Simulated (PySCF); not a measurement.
C₆ coefficients of unlike pairs at r2SCAN0

Calculated with PySCF 2.14 from the dipole response of each species, C₆(A,B) = (3/π) ∫ α_A(iu) α_B(iu) du, in atomic units, from isotropic polarisabilities. For ions this is the dispersion term alone; charge-induced terms of lower order in 1/R come first.

```tsv
species	configuration	basis	relativity	α (bohr³)	C₆ (like pair)
Rn²⁺	[Xe] 4f14 5d10 6s2 6p4 (3P)	def2-QZVPPD with the def2 core potential (60 electrons) (8s7p5d4f1g)	core potential	15.19	132.6
Pd	[Kr] 4d10 (1S)	def2-QZVPPD with the def2 core potential (28 electrons) (7s5p4d4f2g)	core potential	24.01	172.1
F⁺	[He] 2s2 2p4 (3P)	aug-cc-pwCVTZ (7s6p4d2f)	none	1.811	3.422
Cl³⁺	[Ne] 3s2 3p2 (3P)	aug-cc-pVQZ-DK (7s6p4d3f2g)	spin-free X2C	4.359	12.07
```

Q: Estimate C₆ for Cl³⁺ with Rn²⁺.

A: The integral gives 39.94. The combination rule 2 C_A C_B / (C_A α_B/α_A + C_B α_A/α_B) gives 39.95 and the geometric mean 40.00.

No spin-orbit coupling is included, so Rn²⁺, close to jj coupling, stand for model states.

The other pairs:

```json
{"pair": "Cl³⁺, Pd", "C₆": "44.36"}
{"pair": "F⁺, Rn²⁺", "C₆": "20.59"}
{"pair": "Pd, Rn²⁺", "C₆": "148.1"}
{"pair": "F⁺, Pd", "C₆": "22.12"}
{"pair": "Cl³⁺, F⁺", "C₆": "6.217"}
```
